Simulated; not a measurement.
Q: All-electron atom: At II in [Hg] 6p4. Method: scalar-relativistic Kohn-Sham, SCAN, spin-polarised, spherical densities, finite nucleus; open shells are filled with parallel spins first (spin-orbit coupling, left out, can overturn this in heavy ions); meta-GGA in the generalised Kohn-Sham scheme; Fermi nuclear charge, rms radius 5.5391 fm; computed with a radial shooting solver on a logarithmic mesh with Libxc functionals. Some entries of the table are withheld. Estimate them.

orbital,occ.,eigenvalue (eV),<1/r> (bohr^-1)
1s up,1,-95976.94,107.2
1s down,1,-95976.90,107.2
2s up,1,-17439.59,25.24
2s down,1,-17439.56,25.24
2p up,3,-14834.10,21.86
2p down,3,-14834.07,21.86
3s up,1,-4276.186,9.350
3s down,1,-4276.158,9.350
3p up,3,-3533.237,8.378
3p down,3,-3533.203,8.378
3d up,5,-2807.288,7.829
3d down,5,-2807.250,7.829
4s up,1,-1021.320,4.038
4s down,1,-1021.281,4.038
4p up,3,-776.9581,3.615
4p down,3,-776.9243,3.615
4d up,5,-503.4588,3.256
4d down,5,-503.4090,3.256
4f up,7,-205.4440,2.882
4f down,7,-205.3697,2.882
5s up,1,-198.5693,1.734
5s down,1,-198.5394,1.732
5p down,3,-128.2817,1.496
5p up,3,-128.2560,1.497
5d up,5,-49.3965,1.170
5d down,5,-49.2271,1.175
6s up,1,-29.1369,0.6615
6s down,1,-27.4845,0.6750
6p up,3,(1),(2)
6p down,1,(3),(4)

A: 
(1) 6p up eigenvalue (eV): -15.5300
(2) 6p up <1/r> (bohr^-1): 0.5165
(3) 6p down eigenvalue (eV): -13.7524
(4) 6p down <1/r> (bohr^-1): 0.5124

The calculation behind this took 0.43 s on one thread (processor not recorded).
